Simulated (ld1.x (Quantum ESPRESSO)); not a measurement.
Results of a calculation; reference values are marked as such.
Pseudopotentials across the periodic table

Generated with ld1.x 7.5 (TM, RRKJ, ultrasoft, PAW), atompaw 4.2 or ONCVPSP 4.0.1. The cutoff is in Ry: for ld1.x and atompaw files where the sum of valence levels is converged to 10 mRy in a Bessel basis, for ONCV files where the hardest occupied wave has 1 mHa per electron of residual kinetic energy. The error is the largest all-electron minus pseudo excitation energy over each file’s own four to seven test configurations (ionisations up to +4, promotions, holes and added fractions of an electron), all of which were solved. The labels leave out finer settings (local radius, basis sizes, second energies), which also bear on the numbers. Spin-polarised tests are not counted. The rows are a selection from randomly drawn settings: files with unsolved tests, undetermined cutoffs or missed reference levels are left out.

A true bound ghost makes a file unfit for plane-wave use even where its test errors are small: the radial tests pick states by their node count and pass the ghost by.

```tsv
element	potential	cutoff (Ry)	largest error (meV)	bound ghosts
Cl	RRKJ, revPBE, scalar-relativistic, rc 1.05/1.25/1.05 (spd), local smoothed, core correction yes, reference 3s2 3p5	110	+436	none
V	TM, PBEsol, fully relativistic, rc 0.85/1.55/2.20 (spd), local d, core correction no, reference 3s2 3p6 3d3 4s0 4p0	140	+871	none
Cs	PAW, PBEsol, scalar-relativistic, rc 2.70/2.85/4.60/5.08 (spdf), local smoothed, core correction yes, reference 5s2 5p6 5d0 6s0 6p1	10	-20	none
Hf	TM, BP86, scalar-relativistic, rc 2.25/2.90/2.05 (spd), local smoothed, core correction yes, reference 5d2 6s1.75 6p0.25	25	-261	s, p
W	TM, PBEsol, scalar-relativistic, rc 2.30/3.80/2.25 (spd), local s, core correction no, reference 5d4 6s1.5 6p0.5	30	-36	none
```

Problem. Fill in the row for Mo: TM, LDA (PZ), scalar-relativistic, rc 2.85/4.20/2.10/4.55 (spdf), local smoothed, core correction no, reference 4d5 5s1 5p0.

Solution. cutoff 35 Ry, largest error +36 meV, bound ghosts: s.

Problem. Fill in the row for Rn: TM, PBEsol, scalar-relativistic, rc 1.86/2.26/2.40 (spd), local d, core correction no, reference 6s2 6p4.

Solution. cutoff 35 Ry, largest error +22 meV, bound ghosts: none.

Problem. Fill in the row for Rb: TM, PBE, fully relativistic, rc 3.30/4.20/4.20 (spd), local smoothed, core correction no, reference 4d0 5s0 5p1.

Solution. cutoff 6 Ry, largest error +172 meV, bound ghosts: s.

Time and hardware: 8 timed runs behind this took 0.79 to 11 s of wall time each (median 2.2 s), on one thread (processor not recorded).
